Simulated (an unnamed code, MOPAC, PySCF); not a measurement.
CpSc(cot), neutral singlet in the gas phase. The multiplicity was assumed; other spin states weren't computed.

Cartesian coordinates (Å):
```xyz
27

Sc     0.0001     0.0000     0.0664
C      1.2111    -0.0027     2.1813
H      2.3023    -0.0052     2.1666
C      0.3780     1.1494     2.1820
H      0.7175     2.1865     2.1678
C     -0.9752     0.7132     2.1830
H     -1.8565     1.3566     2.1696
C     -0.9784    -0.7086     2.1830
H     -1.8627    -1.3481     2.1696
C      0.3728    -1.1510     2.1820
H      0.7076    -2.1896     2.1678
C      1.8511     0.0014    -1.4303
H      2.9376     0.0022    -1.3015
C      1.3075     1.3107    -1.4300
H      2.0752     2.0793    -1.2997
C     -0.0024     1.8521    -1.4290
H     -0.0033     2.9384    -1.2987
C     -1.3118     1.3086    -1.4279
H     -2.0804     2.0763    -1.2976
C     -1.8532    -0.0014    -1.4275
H     -2.9393    -0.0023    -1.2953
C     -1.3098    -1.3107    -1.4278
H     -2.0772    -2.0795    -1.2973
C      0.0004    -1.8522    -1.4288
H      0.0012    -2.9385    -1.2983
C      1.3095    -1.3087    -1.4299
H      2.0784    -2.0762    -1.2994
```
Charge 0, multiplicity 1.

All levels are single points at this geometry (r2SCAN-D4/def2-SVP); Pople sets use spherical d functions. Orbital energies aren't observables, and empty levels follow the basis.

| level | HOMO (eV) | LUMO (eV) | gap (eV) | dipole (D) | vertical IE, Delta-SCF (eV) |
|---|---|---|---|---|---|
| B3LYP-D3(BJ)/def2-TZVP in the unnamed code | -5.61 | -0.91 | 4.70 | 0.99 | 7.27 |
| PBE-D3(BJ)/def2-TZVP in the unnamed code | -4.99 | -1.78 | 3.21 | 0.92 | 7.28 |
| PBE0-D3(BJ)/def2-TZVP in the unnamed code | -5.80 | -0.63 | 5.16 | 1.02 | – |
| r2SCAN-D4/def2-TZVP in the unnamed code | -5.08 | -1.58 | 3.51 | 1.01 | – |
| HF/STO-3G in PySCF | -5.31 | 7.71 | 13.03 | 0.76 | – |
| PM6 in MOPAC | -7.28 | 0.62 | 7.90 | 1.04 | – |
| PM7 in MOPAC | -8.37 | -1.35 | 7.02 | 4.48 | – |

The unnamed code is a first-principles code.
